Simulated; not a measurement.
Lr I, configuration [Rn] 5f14 7s2 7p1. Method: scalar-relativistic Kohn-Sham, Slater X-alpha with alpha = 0.729, spin-polarised, spherical densities, finite nucleus; open shells are filled with parallel spins first (spin-orbit coupling, left out, can overturn this in heavy ions); Fermi nuclear charge, rms radius 5.95 fm (estimated from 0.836 A^(1/3) + 0.57 fm); computed with a radial shooting solver on a logarithmic mesh with Libxc functionals.

Unscreened Slater integrals over Kohn-Sham orbitals (hartree). They are taken over the spin-up orbitals.

integral       value
F0(7p,7p)    0.17172
F2(7p,7p)   0.091514
F0(7p,7s)    0.20230
G1(7p,7s)   0.097646
F0(7p,5f)    0.22564
F2(7p,5f)   0.024742
G2(7p,5f)  0.0058080
G4(7p,5f)  0.0050960
F0(7p,6p)    0.22136
F2(7p,6p)   0.039956
G0(7p,6p)  0.0062912
G2(7p,6p)  0.0084774
F0(7s,7s)    0.27013
F0(7s,5f)    0.34638
G3(7s,5f)   0.015691
F0(7s,6p)    0.33418
G1(7s,6p)   0.034755
F0(5f,5f)    0.92783
F2(5f,5f)    0.45881
F4(5f,5f)    0.29983
F6(5f,5f)    0.22037
F0(5f,6p)    0.69391
F2(5f,6p)    0.29105
G2(5f,6p)    0.17646
G4(5f,6p)    0.13159
F0(6p,6p)    0.60105
F2(6p,6p)    0.32733

Derived for the open shells (J is the average intra-shell exchange parameter used in DFT+U). 7p: J = F2/5 = 0.01830 hartree.

Run time: the calculation behind this took 0.3 s of wall time on one thread (processor not recorded).
